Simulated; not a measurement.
The radium ion Ra2+, 86 electrons, occupied as [Rn] (the NIST ground configuration). Method: scalar-relativistic Kohn-Sham, LDA (Slater exchange, Perdew-Wang correlation), spin-polarised, spherical densities, finite nucleus; Fermi nuclear charge, rms radius 5.7211 fm; hard spherical wall at 2.5 bohr; computed with a radial shooting solver on a logarithmic mesh with Libxc functionals.

Local quantities along the radius. ELF = 1/(1 + alpha^2) is the electron localisation function; alpha = (tau - tau_W)/tau_unif compares the Pauli kinetic energy density with that of the uniform gas (summed over spins); s = |grad rho|/(2 (3 pi^2)^(1/3) rho^(4/3)) is the reduced gradient; -r V(r) is the screened charge that the Kohn-Sham potential of spin up presents (atomic units). tau is taken from the large components.

r (bohr)	ELF	alpha	s	-r V(r)
0.00111	0.999	0.02262	0.8793	87.33
0.001445	0.999	0.02556	0.7853	87.13
0.001897	0.999	0.03002	0.7144	86.85
0.00247	0.999	0.03663	0.6677	86.50
0.003216	0.998	0.04712	0.6407	86.05
0.004221	0.996	0.06538	0.6324	85.44
0.005496	0.991	0.09746	0.6430	84.70
0.007157	0.975	0.1597	0.6714	83.77
0.009319	0.923	0.2896	0.7117	82.60
0.01223	0.750	0.5767	0.7399	81.10
0.01593	0.469	1.065	0.6868	79.31
0.02074	0.335	1.408	0.4963	77.12
0.02701	0.449	1.108	0.3107	74.47
0.03545	0.677	0.6912	0.2953	71.21
0.04616	0.738	0.5958	0.3913	67.47
0.0601	0.561	0.8842	0.4754	63.15
0.07826	0.351	1.359	0.3574	58.23
0.1027	0.525	0.9519	0.2043	52.59
0.1338	0.709	0.6405	0.3176	46.63
0.1742	0.505	0.9897	0.4719	40.37
0.2286	0.316	1.472	0.2431	33.75
0.2977	0.648	0.7374	0.1921	27.37
0.3876	0.680	0.6858	0.4141	21.48
0.5047	0.377	1.287	0.5408	16.45
0.6625	0.462	1.080	0.3459	12.15
0.8627	0.615	0.7917	0.4637	8.711
1.123	0.379	1.279	0.5090	6.023
1.463	0.609	0.8017	0.4024	4.222
1.92	0.836	0.4427	1.141	3.221

On this mesh the ELF has minima near r = 0.021, 0.078, 0.23, 0.58, 1.1 bohr, which separate the shells, and maxima near 0.046 (0.74), 0.13 (0.71), 0.34 (0.72), 0.86 (0.61), 1.9 (0.84).

Self-consistent cycle (total energy in hartree, residual of the potential): 1: -24929.37292, 2e+01; 2: -24941.99181, 9e+00; 3: -24944.63063, 8e-01; 4: -24944.37583, 3e-01; 5: -24944.38021, 2e-02; 6: -24944.38480, 1e-02; 7: -24944.38485, 3e-03; 8: -24944.38487, 5e-04; 9: -24944.38488, 9e-06; 10: -24944.38488, 5e-06; 11: -24944.38488, 3e-06; 12: -24944.38488, 2e-08; 13: -24944.38488, 5e-09.

Time and hardware: the run behind this took 0.36 s (wall time) on one thread of Arm Neoverse N1. The host was shared with other jobs.
